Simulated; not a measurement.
Consider the ligand exchange at the Si–C bond: `[SiH3]/C=C/[SiH3]` + NH₃ → `N[SiH3]` + `C=C[SiH3]`.

Program: an electronic-structure code. Geometries: PBE0-D4/def2-TZVP. ΔE: electronic, gas phase. CBS: MP2 limit from def2 TZ/QZ plus the TZ coupled-cluster correction, frozen cores. This one scheme is used for every species. DFT in def2-TZVPP.

```json
{"level": "BLYP-D4", "ΔE (kJ/mol)": "-38.5", "difference from CCSD(T)/CBS": "3.1"}
{"level": "r2SCAN-D4", "ΔE (kJ/mol)": "-41.3", "difference from CCSD(T)/CBS": "0.3"}
{"level": "r2SCANh-D4", "ΔE (kJ/mol)": "-42.1", "difference from CCSD(T)/CBS": "-0.5"}
{"level": "BHLYP-D4", "ΔE (kJ/mol)": "-46.8", "difference from CCSD(T)/CBS": "-5.2"}
{"level": "PBE", "ΔE (kJ/mol)": "-37.1", "difference from CCSD(T)/CBS": "4.5"}
{"level": "revPBE", "ΔE (kJ/mol)": "-36.9", "difference from CCSD(T)/CBS": "4.7"}
{"level": "CAM-B3LYP", "ΔE (kJ/mol)": "-49.9", "difference from CCSD(T)/CBS": "-8.3"}
{"level": "LC-ωPBE", "ΔE (kJ/mol)": "-45.8", "difference from CCSD(T)/CBS": "-4.2"}
{"level": "RPA@PBE/def2-TZVPP", "ΔE (kJ/mol)": "-41.3", "difference from CCSD(T)/CBS": "0.3"}
{"level": "MP2/def2-SVP", "ΔE (kJ/mol)": "-41.1", "difference from CCSD(T)/CBS": "0.5"}
{"level": "CCSD(T)/def2-SVP", "ΔE (kJ/mol)": "-39.8", "difference from CCSD(T)/CBS": "1.8"}
{"level": "HF/def2-TZVPP", "ΔE (kJ/mol)": "-57.1", "difference from CCSD(T)/CBS": "-15.5"}
{"level": "CCSD/def2-TZVPP", "ΔE (kJ/mol)": "-44.5", "difference from CCSD(T)/CBS": "-2.9"}
{"level": "CCSD(T)/def2-TZVPP", "ΔE (kJ/mol)": "-41.7", "difference from CCSD(T)/CBS": "-0.1"}
{"level": "MP2/def2-QZVPP", "ΔE (kJ/mol)": "-42.8", "difference from CCSD(T)/CBS": "-1.2"}
{"level": "MP2/CBS(def2)", "ΔE (kJ/mol)": "-42.6", "difference from CCSD(T)/CBS": "-1.0"}
{"level": "CCSD(T)/CBS", "ΔE (kJ/mol)": "-41.6", "difference from CCSD(T)/CBS": "0"}
```

Largest T1 diagnostic among the species: 0.012.

From PBE to PBE0 (25 % exact exchange), in def2-TZVPP and without D4, ΔE moves by −3.8 kJ/mol. The D4 term adds +5.0 kJ/mol with B3LYP and +3.0 kJ/mol with PBE0; it sums over pairs of atoms, weighted by their polarisabilities, and B3LYP, whose exchange is more repulsive, gets the larger term. Leaving LDA and LC-ωPBE aside and taking each functional with its dispersion term where it has one, the values, not all of them listed here, spread over 14.5 kJ/mol, from BHLYP-D4 to revPBE-D4.

B3LYP here is the variant with VWN-RPA as its local correlation; programs differ in this.

CCSD(T)/CBS has its own doubt, a few kJ/mol and more with outer-core shells, so smaller differences from it don't rank the levels.

Wall times of runs on species here (4 to 12 atoms): LC-wPBE/def2-TZVPP single point (3 runs), 0.7 to 3.4 s each on 2 to 4 threads; BLYP-D4/def2-TZVPP single point (4 runs), 0.46 to 2.6 s each on 2 to 4 threads; BHLYP-D4/def2-TZVPP single point (4 runs), 0.7 to 4 s each on 2 to 4 threads; r2SCAN-D4/def2-TZVPP single point (4 runs), 1.2 to 6 s each on 2 to 4 threads; PBE0-D4/def2-TZVP relaxation (4 runs), 2.4 to 14 s each on 2 to 4 threads, plus one NVIDIA H100 GPU for one of the runs; CCSD(T)/def2-QZVPP single point (3 runs), 10 s to 1.9 min each on 2 to 4 threads, plus one NVIDIA H100 GPU for one of the runs. They ran on AMD EPYC 7R13 or Arm Neoverse V2 (where recorded). Some hosts and some GPUs were shared, so the times are rough. The program was a development build.
